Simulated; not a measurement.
A search over several starts for the lowest SCF solution of C₃H₉BeN⁺, that is BeMe(NMe2) with one electron fewer at the given spin, in a small basis.

```yaml
crystal:
  periodic: [false, false, false]
  atoms:
    - {symbol: Be, position_ang: [0.008262, -0.009760, 0.960579]}
    - {symbol: C, position_ang: [0.000092, -0.020970, 2.643913]}
    - {symbol: H, position_ang: [0.971047, -0.331744, 3.087181]}
    - {symbol: H, position_ang: [-0.772027, -0.711297, 3.051272]}
    - {symbol: H, position_ang: [-0.236496, 0.981612, 3.065245]}
    - {symbol: N, position_ang: [0.005050, 0.003190, -0.558418]}
    - {symbol: C, position_ang: [-0.358869, -1.143942, -1.368112]}
    - {symbol: C, position_ang: [0.365604, 1.163379, -1.350781]}
    - {symbol: H, position_ang: [-1.234303, -0.930929, -2.030085]}
    - {symbol: H, position_ang: [-0.630220, -2.013007, -0.732688]}
    - {symbol: H, position_ang: [0.476476, -1.469563, -2.036006]}
    - {symbol: H, position_ang: [0.637069, 2.022826, -0.702448]}
    - {symbol: H, position_ang: [1.239958, 0.962143, -2.017819]}
    - {symbol: H, position_ang: [-0.471643, 1.498081, -2.011824]}
basis:
  gaussian: {orbitals: def2-SVP}
total_charge: 1
magnetization: {spin_polarized: true, initial_magnetization: 1}
hamiltonian: {xc: pbe0, dispersion: d4}
output: {orbitals: {seedname: orbitals}}
```

```sh
$ dft run in.yaml --threads 2 --pin off --events-out ev --progress --plain --max-ram 4352MiB
```

It prints (some lines left out):

```
Functional definition: PBE0
  name "PBE0"
  cite "Adamo & Barone, J. Chem. Phys. 110, 6158 (1999) doi:10.1063/1.478522"
  cite "Perdew, Burke & Ernzerhof, Phys. Rev. Lett. 77, 3865 (1996) doi:10.1103/PhysRevLett.77.3865"
  parent pbe
  parameter a = 0.25
  parameter kappa = 0.804
  parameter beta = 0.06672455060314922
  exchange = (1 - a)*pbe_x(kappa = kappa, mu = beta*pi^2/3) + a*exact_x
  correlation = pbe_c(beta = beta)
1302 factors; their error is unknown
mean field evaluation 1: about -5117.9268 eV, gradient 5.2e1 eV
mean field evaluation 2: about -5114.8812 eV, gradient 5.6e1 eV
mean field evaluation 4: about -5131.3408 eV, gradient 3.1e0 eV
mean field evaluation 8: about -5131.3790 eV, gradient 9.3e-2 eV
mean field evaluation 16: about -5131.3502 eV, gradient 4.5e-5 eV
mean field -5131.35017853 eV, -188.5736409069 hartree, gradient 4.5e-5 eV, S^2 0.754604; 2 other end points of the search recorded, 0 dependent functions left out
reference -5131.35021212 eV, -188.5736421413 hartree; 19, 18 occupied and 91, 92 virtual orbitals, 1302 factors
Total energy: -5131.50897782 eV, -188.5794766730 hartree
```

Hardware: 2 threads of Arm Neoverse N1 on a shared host. Wall time 7 s.
